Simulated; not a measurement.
Reactions of `CC[SiH](F)[AlH2]`.

Isolated molecules relaxed with PBE0-D4/def2-TZVP; ΔE leaves out vibrations. CCSD(T)/CBS is the MP2 limit (def2-TZVPP, def2-QZVPP) plus CCSD(T) − MP2 in def2-TZVPP, frozen cores. This one scheme is used for every species. Each species was taken in one conformer, which may not be the lowest.

Q: Order these by ΔE at CCSD(T)/CBS, lowest first. (An estimate is asked.)
A. `CC[SiH](F)[AlH2]` + `CB(F)[SiH2]O` → `CB(F)[SiH2][AlH2]` + `CC[SiH](O)F`
B. `CC[SiH](F)[AlH2]` + `CBO` → `CC[SiH](O)F` + `C[BH][AlH2]`
C. `CC[SiH](F)[AlH2]` + `OC[SiH](F)F` → `F[SiH](F)C[O][AlH2]` + `CC[SiH2]F`
D. `CC[SiH](F)[AlH2]` + `CC[SiH3]` → `CC[SiH](C)F` + `[AlH2][CH2][SiH3]`
E. `CC[SiH](F)[AlH2]` + `CC#CCC` → `CC#CCCCC` + `F[SiH2][AlH2]`

A: C (-157.0 kJ/mol), D (-87.3 kJ/mol), A (-65.9 kJ/mol), E (+33.2 kJ/mol), B (+53.8 kJ/mol).

Largest T1 diagnostic: 0.014, for `CB(F)[SiH2][AlH2]`.

Wall times of runs on species here: PBE0-D4/def2-TZVP vibrational analysis (9 runs), 33 s to 2.9 min each. They ran on 2 to 4 threads of various AMD EPYC, Arm Neoverse and Intel Xeon processors (where recorded), plus one NVIDIA H100 GPU for one of the runs. Some shared hosts and GPUs; development build.
